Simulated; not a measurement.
CsI, triplet, at the geometry of the source list (a higher spin typed on purpose: for a closed-shell molecule this is an excited state) (all electrons, no relativity).

The input:
Input:
```yaml
crystal:
  periodic: [false, false, false]
  atoms:
    - {symbol: Cs, position_ang: [-1.12140000, -0.79660000, -0.95550000]}
    - {symbol: I, position_ang: [1.12140000, 0.79660000, 0.95550000]}
basis:
  gaussian:
    orbitals: 3-21G.json
hamiltonian:
  xc: b3lyp
magnetization: {spin_polarized: true, initial_magnetization: 2}
```
The basis file holds 3-21G in the JSON format of the Basis Set Exchange, with Cartesian d functions (six per shell).

Task: What does this run give for the <S^2>, number of basis functions?

Result: 
The <S^2> is 2.000 and the number of basis functions comes out as 70.
